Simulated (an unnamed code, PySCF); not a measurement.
## ReO3(CH3) in two programs

ReO3(CH3) (singlet), relaxed with PySCF 2.14.0, RKS r2SCAN, Re def2-SVP with ECP60, O def2-SVP, C def2-SVP, H def2-SVP; non-relativistic Hamiltonian with scalar-relativistic core potentials where named; density fitting; no spin-orbit coupling:

```xyz
8

Re    0.0366   -0.0366    0.0366
O     0.9843    1.0250    0.9843
O    -1.0250   -0.9843    0.9843
O     0.9843   -0.9843   -1.0250
C    -1.1591    1.1591   -1.1591
H    -1.7932    0.5187   -1.7932
H    -1.7932    1.7932   -0.5187
H    -0.5187    1.7932   -1.7932
```

There the HOMO–LUMO gap is 4.67 eV. 

The same geometry by the unnamed code (PBE, PAW, a periodic box with 9 Å of vacuum):

| spin-orbit coupling | gap (eV) | largest force component (eV/Å) |
| --- | --- | --- |
| without | 4.21 | 0.12 |

Q: What does the run with spin-orbit coupling give?

A: gap (eV): 4.09, largest force component (eV/Å): 0.11. It took 13 s on 2 threads of Intel(R) Xeon(R) 6975P-C (Granite Rapids), with other jobs on the host, peak memory 2.1 GiB.

The spin-orbit runs use fully relativistic datasets of their own, so changes of a few hundredths of an eV needn't come from the coupling.

No frequency check is given that shows the relaxed geometry to be a minimum.

The two programs differ in functional, so their gaps don't test each other.
